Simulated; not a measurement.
Species: Th. Configuration: [Rn] 6d3.5 7s0.5 (fractional occupations, a model configuration).

All-electron calculation, non-relativistic Kohn-Sham, PBEsol, spin-unpolarised, spherical densities, point nucleus; relativity is left out, which matters for an element this heavy. Program: a radial shooting solver on a logarithmic mesh with Libxc functionals.

Energy parts (Ry):
total: -48717.0508
kinetic: 48706.0395
electron-nucleus: -115579.9205
Hartree: 18986.0356
exchange-correlation: -829.2053

Orbitals (lengths in bohr, moments of r in powers of bohr):
| orbital | occ. | eigenvalue (Ry) | <1/r> | <r> | <r^2> | <r^4> |
|---|---|---|---|---|---|---|
| 1s | 2 | -7051.083 | 89.43 | 0.01681 | 0.0003774 | 3.585e-07 |
| 2s | 2 | -1216.785 | 21.18 | 0.07041 | 0.005806 | 0.00005633 |
| 2p | 6 | -1176.305 | 21.23 | 0.05939 | 0.004265 | 0.00003496 |
| 3s | 2 | -304.0046 | 8.319 | 0.1757 | 0.03513 | 0.001827 |
| 3p | 6 | -284.2990 | 8.284 | 0.1667 | 0.03208 | 0.001589 |
| 3d | 10 | -247.4578 | 8.232 | 0.1446 | 0.02433 | 0.001020 |
| 4s | 2 | -75.46414 | 3.746 | 0.3767 | 0.1596 | 0.03615 |
| 4p | 6 | -66.46028 | 3.668 | 0.3766 | 0.1606 | 0.03743 |
| 4d | 10 | -49.69569 | 3.514 | 0.3740 | 0.1607 | 0.03963 |
| 4f | 14 | -26.55951 | 3.265 | 0.3638 | 0.1549 | 0.04281 |
| 5s | 2 | -16.36662 | 1.720 | 0.7851 | 0.6876 | 0.6616 |
| 5p | 6 | -12.95207 | 1.630 | 0.8210 | 0.7552 | 0.8126 |
| 5d | 10 | -7.03095 | 1.428 | 0.9207 | 0.9608 | 1.388 |
| 6s | 2 | -2.45589 | 0.7434 | 1.738 | 3.372 | 16.33 |
| 6p | 6 | -1.49704 | 0.6561 | 1.958 | 4.311 | 27.77 |
| 6d | 3.5 | -0.20274 | 0.4197 | 3.099 | 11.45 | 256.2 |
| 7s | 0.5 | -0.18833 | 0.2506 | 4.957 | 27.91 | 1237 |

The highest occupied level is 7s at -2.562 eV. The density falls to 0.001 e/bohr^3 at r = 5.21 bohr. Virial ratio -V/T = 2.00023. The electron density at the nucleus is 5.255e+05 e/bohr^3.

Time and hardware: the run behind this took 0.19 s (wall time) on one thread (processor not recorded).
